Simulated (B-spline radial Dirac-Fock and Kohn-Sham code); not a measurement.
The computed values come from a radial B-spline solver: ΔSCF Dirac-Fock with Breit, self-energy and vacuum polarisation, finite nucleus, configuration average. Free atoms and ions in their tabulated ground configurations, energies from the vacuum level.

Question: Order these levels by binding energy, lowest first.
A. Sn²⁺ 2s
B. Pb³⁺ 3s
C. Au⁺ 3s
D. In⁴⁺ 2p3/2
E. Md⁷⁺ 3d5/2
F. Es 3p3/2

Answer: C (3449.8 eV), D (3792.2 eV), B (3895.6 eV), A (4499.0 eV), E (4746.3 eV), F (5273.7 eV).

Question: Order these levels by binding energy, lowest first.
A. Pu⁴⁺ 5p1/2
B. Eu⁺ 4d3/2
C. Br³⁺ 3p1/2
D. Tb²⁺ 4p3/2
E. Am⁴⁺ 5p1/2
F. Yb⁴⁺ 4d5/2

Answer: B (155.7 eV), C (242.0 eV), F (250.9 eV), D (309.0 eV), A (337.0 eV), E (351.8 eV).
